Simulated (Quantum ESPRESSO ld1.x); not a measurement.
Am, 95 electrons, occupied as [Rn] 5f7 7s2. Calculated with ld1.x of Quantum ESPRESSO 7.5: Dirac Kohn-Sham, LDA (Slater exchange, Perdew-Zunger correlation), spin-unpolarised, spherical densities, point nucleus; open shells fill j = l - 1/2 first.

Spin-orbit splittings of the eigenvalues, e(l+1/2) - e(l-1/2), with zeta = 2 splitting/(2l+1) and mean radii in bohr:

shell,occ.,splitting (eV),zeta (eV),<r> j=l-1/2,<r> j=l+1/2
2p,6,4494,2996,0.04333,0.05399
3p,6,1044,696.2,0.1314,0.1506
3d,10,207.9,83.17,0.1296,0.1351
4p,6,277.0,184.6,0.3016,0.3391
4d,10,50.34,20.14,0.3343,0.3454
4f,14,13.48,3.852,0.3314,0.3368
5p,6,68.52,45.68,0.6489,0.7294
5d,10,10.17,4.068,0.8095,0.8379
5f,7,1.137,0.3249,1.355,1.428
6p,6,10.61,7.076,1.560,1.832

Timing: the run behind this took 0.96 s on one thread (processor not recorded).
